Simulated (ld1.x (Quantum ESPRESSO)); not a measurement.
# PBEsol PAW dataset for francium, non-relativistic all-electron reference.

* Element: Fr
* Generator: ld1.x (Quantum ESPRESSO) 7.5
* Type: PAW
* Functional: PBEsol
* Relativity: non-relativistic
* Frozen core: [Xe] 4f14 5d10 6s2
* Valence charge: 7
* Reference configuration: 6p6 6d0 7s0.75 7p0.25
* Partial waves: 7s (bound): rcut 4.10, rcutus 4.40 bohr; 7s channel at 0.35 Ry: rcut 4.10, rcutus 4.40 bohr; 6p (bound): rcut 3.10, rcutus 4.15 bohr; 7p (bound): rcut 3.10, rcutus 4.15 bohr; 6d (bound, empty): rcut 1.35, rcutus 1.40 bohr; 6d channel at 1.1 Ry: rcut 1.35, rcutus 1.40 bohr
* Local potential: all-electron potential smoothed inside 2.25 bohr (lloc = -1)
* Core correction: Bessel-smoothed model core, default radius (core density twice the valence density)
* Augmentation charge: PSQ, inside the norm-conserving radii

Question: Does the generator finish with these settings?

Answer: No. ld1.x (Quantum ESPRESSO) 7.5 stopped with "new_paw_hamiltonian: negative rho": the spherical valence density built from the smooth waves and the augmentation charge turned negative at some radius.

The calculation behind this lasted 0.22 s of wall time on one thread (processor not recorded).
